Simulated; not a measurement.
Species: the krypton ion Kr29+. Configuration: 1s1 2s2 2p4 (not the ground configuration).

Method: scalar-relativistic Kohn-Sham, LDA (Slater exchange, Perdew-Wang correlation), spin-unpolarised, spherical densities, finite nucleus; Fermi nuclear charge, rms radius 4.1884 fm; computed with a radial shooting solver on a logarithmic mesh with Libxc functionals.

Energy parts (hartree):
| part | energy |
|---|---|
| total | -1509.64821 |
| kinetic | 1547.76053 |
| electron-nucleus | -3188.37260 |
| Hartree | 163.43771 |
| exchange-correlation | -32.47385 |

Orbitals (lengths in bohr, moments of r in powers of bohr; <r^-3> diverges for s and p1/2):
orbital  occ.  eigenvalue (hartree)  <1/r>     <r^2>  <r^-3>
1s          1             -600.8714  37.04  0.002269       -
2s          2             -129.7563  8.696   0.03511       -
2p          4             -124.1117  8.533   0.02662    1766

The highest occupied level is 2p at -3377.3 eV. The electron density at the nucleus is 2.788e+04 e/bohr^3 (large components only).

Cost: the run behind this took 0.04 s on one thread (processor not recorded).
